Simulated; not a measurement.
Consider the ligand exchange at the Al–N bond: `[AlH2][NH][AlH2]` + `C/C=C/S` → `C/C=C\[S][AlH2]` + `[NH2][AlH2]`.

Computed with an electronic-structure code on PBE0-D4/def2-TZVP structures; ΔE is electronic, products minus reactants. CCSD(T)/CBS is the MP2 limit (def2-TZVPP, def2-QZVPP) plus CCSD(T) − MP2 in def2-TZVPP, frozen cores. This one scheme is used for every species. Double bonds are as drawn, so ΔE can hold a change between cis and trans. Each species was taken in one conformer, which may not be the lowest.

```csv
level,ΔE (eV)
CCSD(T)/def2-TZVPP,-0.14
HF/def2-QZVPP,0.08
```

Q: What does CCSD(T)/CBS give? (An estimate is asked.)

A: The calculation gave: -0.19 eV. The listed levels differ from it by 0.05, 0.27 eV.

Largest T1 diagnostic among the species: 0.012.

In def2-TZVPP, CCSD(T) changes the Hartree–Fock value by −0.20 eV (the triples alone add −0.05 eV) and MP2 changes it by −0.28 eV. The D4 term adds −0.09 eV with B3LYP and −0.05 eV with PBE0; it sums over pairs of atoms, weighted by their polarisabilities, and B3LYP, whose exchange is more repulsive, gets the larger term.

B3LYP here is the variant with VWN-RPA as its local correlation; programs differ in this.

CCSD(T)/CBS has its own doubt, a few kJ/mol and more with outer-core shells, so smaller differences from it don't rank the levels.

Wall-clock times of runs on species here (6 to 12 atoms): PBE0-D4/def2-TZVPP single point (4 runs), 1.5 to 4 s each on 2 to 4 threads; CCSD(T)/def2-QZVPP single point, 77 s on 2 threads. They ran on various Arm Neoverse and Intel Xeon processors (where recorded). Some hosts were shared, so the times are rough. The program was a development build.
